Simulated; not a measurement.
Values are calculated unless marked as measured or tabulated.
All-electron atom: Fl I in [Rn] 5f14 6d10 7s1.5 7p2.5 (fractional occupations, a model configuration). Level of theory: Dirac Kohn-Sham, PBE, spin-unpolarised, spherical densities, point nucleus; open shells are shared between the two j in proportion to 2j + 1 (a radial shooting solver on a logarithmic mesh with Libxc functionals).

Unscreened Slater integrals over Kohn-Sham orbitals (eV). Large and small components are both included.

integral,value
"F0(7p3/2,7p3/2)",6.3770
"F2(7p3/2,7p3/2)",3.3481
"F0(7p3/2,7p1/2)",7.3804
"G2(7p3/2,7p1/2)",3.0949
"F0(7p3/2,6d5/2)",8.0584
"F2(7p3/2,6d5/2)",2.3864
"G1(7p3/2,6d5/2)",0.98379
"G3(7p3/2,6d5/2)",0.78095
"F0(7p3/2,7s1/2)",7.7620
"G1(7p3/2,7s1/2)",2.8540
"F0(7p1/2,7p1/2)",9.2678
"F0(7p1/2,6d5/2)",11.006
"G3(7p1/2,6d5/2)",2.5047
"F0(7p1/2,7s1/2)",10.166
"G1(7p1/2,7s1/2)",6.6420
"F0(6d5/2,6d5/2)",15.429
"F2(6d5/2,6d5/2)",8.2078
"F4(6d5/2,6d5/2)",5.5124
"F0(6d5/2,7s1/2)",12.818
"G2(6d5/2,7s1/2)",4.6848
"F0(7s1/2,7s1/2)",11.443

Cost: the calculation behind this needed 0.25 s on one thread (processor not recorded).
